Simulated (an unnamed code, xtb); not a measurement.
**Isomers of C4H2N2S in order of energy**

8 gas-phase structures of C4H2N2S, from a drawn sample of its isomers (lower ones may exist). Each was relaxed with GFN2-xTB:

A. `N#Cc1ccsn1`, a singlet
B. `C#Cc1ncsn1`, a singlet
C. `N#Cc1cnsc1`, a singlet
D. `C#Cc1ncns1`, a singlet
E. `N#Cc1cscn1`, a singlet
F. `C#Cc1nncs1`, a singlet
G. `N#Cc1cncs1`, a singlet
H. `C#Cc1cnsn1`, a singlet

Question: Which do you expect lowest at r2SCAN-D4/def2-SVP, and how would the others follow?

Answer: Calculated order at r2SCAN-D4/def2-SVP: G (0.0), E (3.8), C (22.7), A (29.8), D (149.3), B (160.1), H (177.5), F (209.8) kJ/mol. Less than 1 kcal/mol parts G and E, so the order within that pair means little.

Energies above the lowest of each column, in kJ/mol; the last columns are at B3LYP-D3(BJ)/def2-SVP geometries and were run for some of them only (a dash: not run or not comparable):

```
structure  GFN2-xTB  HF/STO-3G  r2SCAN-D4/def2-SVP  B3LYP-D3(BJ)/def2-SVP  CCSD(T)/def2-SVP + ΔMP2/def2-TZVPP
        G       0.0        2.6                 0.0                    0.0                                 1.0
        E       5.1        0.0                 3.8                    2.6                                 0.0
        C       9.9       19.6                22.7                   19.9                                 4.9
        A      15.6       27.3                29.8                   26.9                                10.6
        D      55.6      200.7               149.3                      –                                   –
        B      64.7      201.4               160.1                      –                                   –
        H      75.2      221.5               177.5                      –                                   –
        F     113.8      235.8               209.8                      –                                   –
```

CCSD(T)/def2-SVP + ΔMP2/def2-TZVPP has E and G within 1 kcal/mol of each other at the bottom, and every level picks one of them. CCSD(T)/def2-SVP + ΔMP2/def2-TZVPP orders those it was run on as E (0.0), G (1.0), C (4.9), A (10.6) kJ/mol. Less than 1 kcal/mol parts E and G; G and C, so the order within those pairs means little. Frequencies (GFN2-xTB) were run for A, C, E, G alone. The ΔMP2 step shifts differences by up to 16.6 kJ/mol, which makes them less sure. ΔMP2 is the change of the MP2 energy from the smaller to the larger basis.

Over these structures GFN2-xTB departs from r2SCAN-D4/def2-SVP by 45.2 kJ/mol on average once a common shift is removed. The r2SCAN-D4/def2-SVP energy: about 1.5 s on a shared host (unnamed code, xtb 6.7.1).

Hardware used for the timed runs behind this: 2 threads of Intel Xeon Platinum 8488C (Sapphire Rapids). The machines were shared, and the unnamed code was a development build.
